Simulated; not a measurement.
Lr89+, 14 electrons, occupied as [Ne] 3s2 3p2. Calculated with a radial shooting solver on a logarithmic mesh with Libxc functionals: scalar-relativistic Kohn-Sham, PBE, spin-polarised, spherical densities, finite nucleus; open shells are filled with parallel spins first (spin-orbit coupling, left out, can overturn this in heavy ions); Fermi nuclear charge, rms radius 5.95 fm (estimated from 0.836 A^(1/3) + 0.57 fm).

Unscreened Slater integrals over Kohn-Sham orbitals (cm^-1). They are taken over the spin-up orbitals.

| integral | value |
|---|---|
| F0(3p,3p) | 1634900 |
| F2(3p,3p) | 808470 |
| F0(3p,3s) | 1658300 |
| G1(3p,3s) | 1075300 |
| F0(3p,2p) | 2168000 |
| F2(3p,2p) | 566930 |
| G0(3p,2p) | 232850 |
| G2(3p,2p) | 257670 |
| F0(3p,2s) | 2141400 |
| G1(3p,2s) | 190510 |
| F0(3s,3s) | 1687400 |
| F0(3s,2p) | 2192700 |
| G1(3s,2p) | 241330 |
| F0(3s,2s) | 2182600 |
| G0(3s,2s) | 197350 |
| F0(2p,2p) | 4378800 |
| F2(2p,2p) | 2047100 |
| F0(2p,2s) | 4253100 |
| G1(2p,2s) | 2506200 |
| F0(2s,2s) | 4200500 |

Derived for the open shells (J is the average intra-shell exchange parameter used in DFT+U). 3p: J = F2/5 = 161700 cm^-1.

Time and hardware: the run behind this took 0.12 s on one thread (processor not recorded).
